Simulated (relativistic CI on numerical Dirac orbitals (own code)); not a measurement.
# Bk5+: 5f valence photoemission

Computed with this model: Dirac-Coulomb-Breit CI, separate exchange-only KLI orbitals for each configuration, a model potential for QED, valence Slater integrals scaled by 0.8, multiplet model of photoemission in the sudden approximation; configurations [Rn] 5f6 → [Rn] 5f5; 80 K; Lorentzian 0.2 eV and Gaussian 0.3 eV FWHM. Energies are those of the free ion, without screening or charge transfer. The energies are binding energies and can lie tens of eV above those of solids. S is read from ⟨S²⟩ = S(S + 1).

Field parameters in Wybourne normalisation. The field is a parameter set, without covalency.

free ion: ground-state S = 2.22, centroid 72.42 eV. Peaks (eV, height): 71.9 (100), 72.7 (16), 73.2 (25).

D3d, B20 = -4690, B40 = 6560, B43 = -320, B60 = 1580, B63 = -2390, B66 = 3420 cm⁻¹: ground-state S = 2.23, centroid 72.43 eV. Peaks (eV, height): 71.9 (100), 72.7 (18), 73.2 (27).

Strongest unbroadened transitions for free ion:

| Energy (eV) | Relative strength |
| --- | --- |
| 71.88 | 100.0 |
| 72.69 | 11.2 |
| 73.22 | 23.6 |
| 73.92 | 1.7 |
| 75.26 | 5.5 |
| 76.08 | 0.0 |
| 76.24 | 0.1 |
| 76.59 | 0.2 |
| 76.64 | 1.8 |
| 77.06 | 0.1 |
| 77.31 | 0.1 |
| 77.60 | 0.1 |
| 77.91 | 0.0 |
| 78.32 | 0.2 |
| 78.40 | 0.0 |
| 79.52 | 0.1 |
| 79.70 | 0.1 |
| 80.35 | 0.1 |
